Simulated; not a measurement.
cis-TiCl2(guanMe)2 (C₁₀H₂₄Cl₂N₆Ti). Charge 0, multiplicity 1. Geometry r2SCAN-D4/def2-SVP.

```xyz
43

Ti    1.040    1.255    0.227
Cl    2.708    2.020   -1.116
Cl    1.295    2.744    1.925
N     0.986   -0.625   -0.707
C     0.134   -1.298   -1.644
C     1.650   -1.193    0.291
N     2.097   -2.492    0.299
C     2.514   -3.155   -0.919
C     2.267   -3.228    1.533
N     1.844   -0.310    1.289
C     2.967   -0.335    2.200
H    -0.049   -2.351   -1.363
H     0.543   -1.280   -2.670
H    -0.845   -0.787   -1.686
H     2.526   -2.435   -1.747
H     3.538   -3.550   -0.795
H     1.854   -4.001   -1.186
H     1.728   -2.725    2.344
H     3.328   -3.338    1.825
H     1.841   -4.240    1.416
H     3.218    0.701    2.473
H     2.745   -0.873    3.139
H     3.861   -0.797    1.742
N    -0.447    1.990   -0.977
C    -0.533    3.222   -1.727
C    -1.434    1.477   -0.220
N    -2.774    1.679   -0.447
C    -3.292    1.909   -1.778
C    -3.725    1.736    0.643
N    -0.928    0.761    0.777
C    -1.573   -0.346    1.424
H    -1.287    3.910   -1.303
H    -0.780    3.058   -2.792
H     0.445    3.723   -1.697
H    -2.534    1.643   -2.523
H    -4.175    1.267   -1.944
H    -3.600    2.959   -1.941
H    -3.191    1.752    1.601
H    -4.428    0.882    0.637
H    -4.318    2.665    0.569
H    -0.866   -1.190    1.495
H    -1.882   -0.106    2.459
H    -2.465   -0.696    0.872
```

HSE06 is defined as in plane-wave codes, on full-range PBE exchange. Single mean-field runs in def2-SVP, def2-TZVP are fitted with def2-universal-jkfit.

Task: Estimate the orbital energies around the gap (eV) with PBE-D4/def2-SVP, PBE0-D4/def2-SVP, PBE0-D4/def2-TZVP, HSE06-D4/def2-TZVP, CAM-B3LYP-D4/def2-TZVP.

Result: 
```tsv
orbital	PBE-D4/def2-SVP	PBE0-D4/def2-SVP	PBE0-D4/def2-TZVP	HSE06-D4/def2-TZVP	CAM-B3LYP-D4/def2-TZVP
HOMO−13	-7.64	-9.24	-9.41	-8.99	-10.86
HOMO−12	-7.46	-9.07	-9.16	-8.75	-10.64
HOMO−11	-7.40	-9.00	-9.15	-8.74	-10.62
HOMO−10	-6.76	-8.29	-8.51	-8.10	-9.95
HOMO−9	-6.58	-8.08	-8.24	-7.84	-9.63
HOMO−8	-6.47	-7.94	-8.12	-7.71	-9.49
HOMO−7	-6.42	-7.94	-8.08	-7.68	-9.46
HOMO−6	-6.32	-7.74	-7.97	-7.56	-9.34
HOMO−5	-6.24	-7.64	-7.88	-7.47	-9.24
HOMO−4	-5.59	-6.97	-7.23	-6.83	-8.54
HOMO−3	-5.43	-6.77	-6.88	-6.48	-8.21
HOMO−2	-5.42	-6.76	-6.87	-6.48	-8.20
HOMO−1	-5.06	-6.36	-6.51	-6.11	-7.83
HOMO	-4.62	-5.88	-6.01	-5.62	-7.31
LUMO	-2.41	-1.63	-1.69	-2.06	-0.65
LUMO+1	-2.24	-1.48	-1.56	-1.93	-0.51
LUMO+2	-2.03	-1.30	-1.40	-1.77	-0.37
LUMO+3	-0.37	0.41	0.22	-0.15	1.13
LUMO+4	-0.16	0.49	0.34	-0.03	1.28
LUMO+5	0.03	0.78	0.45	0.09	1.31
```

Time and hardware: 5 timed runs behind this (inputs of 43 atoms) took 5.5 to 11 s of wall time each (median 6.5 s), on one NVIDIA H100 GPU, with 2 threads of AMD EPYC 7R13. Among them: PBE0-D4/def2-SVP single point, 5.5 s; PBE0-D4/def2-TZVP single point, 5.5 s; PBE-D4/def2-SVP single point, 6.5 s; CAM-B3LYP-D4/def2-TZVP single point, 8 s. Launch command: `dft run in.yaml --threads 2 --pin off --events-out ev --progress --plain --max-ram 32768MiB --backend cuda --devices 0, --max-vram 18GiB`. Each time covers all that its run computed. The hosts and some GPUs were shared, so the times are rough. The program was a development build.
